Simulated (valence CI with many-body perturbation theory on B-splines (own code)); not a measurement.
# Questions on Bk82+

Computed by configuration interaction combined with many-body perturbation theory (CI+MBPT): five valence electrons over a frozen Dirac-Fock core [Ne], radial functions for each j: 11 s, 11 p, 10 d, 8 f, 5 g, 2 h, with the one-electron correlation potential Σ1 (screened to all orders), the two-electron term Σ2, the three-electron term Σ3, Breit, model QED; selected single and double excitations, second order for the rest, scaled by the run's own slope (own B-spline code, finite nucleus).

The last digits are not significant, and no measured levels were compared; by estimate large intervals hold to a few tenths of a per cent, small ones and those within an open d or f shell to about a per cent. Among the levels kept, up to 3400 cm⁻¹ of a level comes from second order outside the variational space, and about a tenth of that is noise between levels of different J, which matters for small intervals.

Levels are named by their leading jj configuration (3d3/2^4 stands for four electrons in 3d with j = 3/2), which in mixed levels can hold well under half, so a name can repeat and another be missing.

Rates and lifetimes use the calculated energies. Strong lines usually hold to 10 to 20 %, long lifetimes can be off by a factor of two.

Q: What is the ground level?

A: (3s^2 3p1/2^2 3p3/2) J=3/2, composition 49 % 3s2 3p3 2P° + 28 % 3s2 3p3 2D° + 23 % 3s2 3p3 4S°, g = 1.316.

Q: Where does the other parity begin?

A: At (3s^2 3p1/2^2 3d3/2) J=3/2, 326.7 eV.

Q: Among levels below 3822.9 eV, which E1 lines absorb most strongly from the ground level?

A: to (3s^2 3p1/2 3p3/2 3d3/2) J=3/2 at 0.7084 nm, f = 0.600; to (3s^2 3p1/2 3p3/2 3d3/2) J=5/2 at 0.7191 nm, f = 0.415; to (3s^2 3p1/2 3p3/2 3d3/2) J=1/2 at 0.7108 nm, f = 0.201.

Q: What is the ionisation energy?

A: 11548 eV; NIST lists 11550 ± 170 eV (theoretical).

Q: Name the longest-lived excited levels whose lifetime is computed, and their main decay.

A: (3s^2 3p1/2 3p3/2 3d5/2) J=9/2 at 1961.9 eV lives 1.07 ns, mostly by E2 to (3s^2 3p1/2^2 3d5/2) J=5/2; (3s^2 3p1/2 3p3/2 3d3/2) J=7/2 at 1677.7 eV lives 165 ps, mostly by E1 to (3s^2 3p1/2 3p3/2^2) J=5/2.

Cost: the calculation behind this took 3.5 min (wall time) on one thread of Intel Xeon Platinum 8259CL (Skylake/Cascade Lake). The host was shared with other jobs, which can slow a run.
